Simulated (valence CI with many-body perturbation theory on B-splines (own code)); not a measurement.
**No³⁷⁺: electric-dipole lines**

Calculated by relativistic CI+MBPT: five valence electrons over a frozen Dirac-Fock core [Kr] 4d10 4f14, radial functions for each j: 9 s, 9 p, 8 d, 6 f, 3 g, 1 h, with the one-electron correlation potential Σ1, the two-electron term Σ2, the three-electron term Σ3, Breit, model QED; selected CI, second order for the rest (own B-spline code, finite nucleus).

No measured spectrum was set against this ion. As an estimate, large intervals hold to a few tenths of a per cent, small ones and those within an open d or f shell to about a per cent. The list stops below the first excitations out of the core.

Lines 1 to 17 of 17 in falling wavelength, among levels below 2157500 cm⁻¹, chosen from the strongest by gf and those to the six lowest levels. Wavelengths and rates use the calculated energies. Electric multipoles are in the length gauge, E1 and E2 with the static RPA response of the core. Weak lines are less certain than strong ones. Lines between different terms over intervals too small for the method are left out, as are lines whose strength nearly cancels. The highest levels of a list are the least certain.

Levels are named by their leading jj configuration (3d3/2^4 stands for four electrons in 3d with j = 3/2), which in mixed levels can hold well under half, so a name can repeat and another be missing.

| λ vac (Å) | Upper | Lower | A (s⁻¹) | log gf | Branch % |
| --- | --- | --- | --- | --- | --- |
| 20890 | (5s^2 5p1/2^2 5d3/2) J=3/2 | (5s^2 5p1/2 5p3/2^2) J=3/2 | 3.20e-01 | -7.08 | 0.0 |
| 3758 | (5s^2 5p1/2 5p3/2^2) J=5/2 | (5s^2 5p1/2^2 5d3/2) J=3/2 | 2.64e+03 | -4.47 | 0.0 |
| 1467 | (5s^2 5p1/2 5p3/2^2) J=1/2 | (5s^2 5p1/2^2 5d3/2) J=3/2 | 7.93e+03 | -5.29 | 0.0 |
| 467.8 | (5s^2 5p1/2^2 5d5/2) J=5/2 | (5s^2 5p1/2 5p3/2^2) J=5/2 | 1.81e+06 | -3.45 | 0.0 |
| 407.9 | (5s^2 5p1/2^2 5d5/2) J=5/2 | (5s^2 5p1/2 5p3/2^2) J=3/2 | 1.47e+06 | -3.66 | 0.0 |
| 145.2 | (5s 5p1/2^2 5p3/2^2) J=5/2 | (5s^2 5p1/2 5p3/2^2) J=5/2 | 1.19e+10 | -0.65 | 3.7 |
| 138.9 | (5s 5p1/2^2 5p3/2^2) J=5/2 | (5s^2 5p1/2 5p3/2^2) J=3/2 | 1.64e+10 | -0.55 | 5.0 |
| 135.8 | (5s 5p1/2^2 5p3/2^2) J=1/2 | (5s^2 5p1/2 5p3/2^2) J=1/2 | 3.68e+10 | -0.69 | 5.4 |
| 134.4 | (5s 5p1/2^2 5p3/2^2) J=3/2 | (5s^2 5p1/2 5p3/2^2) J=1/2 | 2.43e+07 | -3.58 | 0.0 |
| 127.3 | (5s 5p1/2^2 5p3/2^2) J=3/2 | (5s^2 5p1/2 5p3/2^2) J=5/2 | 4.38e+10 | -0.37 | 3.2 |
| 123.6 | (5s 5p1/2^2 5p3/2^2) J=1/2 | (5s^2 5p1/2 5p3/2^2) J=3/2 | 1.50e+08 | -3.16 | 0.0 |
| 122.4 | (5s 5p1/2^2 5p3/2^2) J=3/2 | (5s^2 5p1/2 5p3/2^2) J=3/2 | 1.35e+10 | -0.92 | 1.0 |
| 90.89 | (5s^2 5p1/2^2 5d3/2) J=3/2 | (5s^2 5p1/2^2 5p3/2) J=3/2 | 3.57e+10 | -0.75 | 100.0 |
| 74.59 | (5s^2 5p1/2^2 5d5/2) J=5/2 | (5s^2 5p1/2^2 5p3/2) J=3/2 | 4.32e+11 | 0.34 | 100.0 |
| 55.09 | (5s 5p1/2^2 5p3/2^2) J=5/2 | (5s^2 5p1/2^2 5p3/2) J=3/2 | 2.97e+11 | -0.09 | 91.3 |
| 52.50 | (5s 5p1/2^2 5p3/2^2) J=1/2 | (5s^2 5p1/2^2 5p3/2) J=3/2 | 6.46e+11 | -0.27 | 94.6 |
| 52.29 | (5s 5p1/2^2 5p3/2^2) J=3/2 | (5s^2 5p1/2^2 5p3/2) J=3/2 | 1.33e+12 | 0.34 | 95.9 |

(1) How does gf follow from A for the line at 122.4 Å?

Results:

(1) gf = 1.4992 × (2J+1)_upper × A / σ², with σ = 816802 cm⁻¹ and 2J+1 = 4: gf = 0.121.

Run time: the calculation behind this took 1.8 min (wall time) on one thread of Intel Xeon 6975P-C (Granite Rapids). The host was shared with other jobs, which can slow a run.
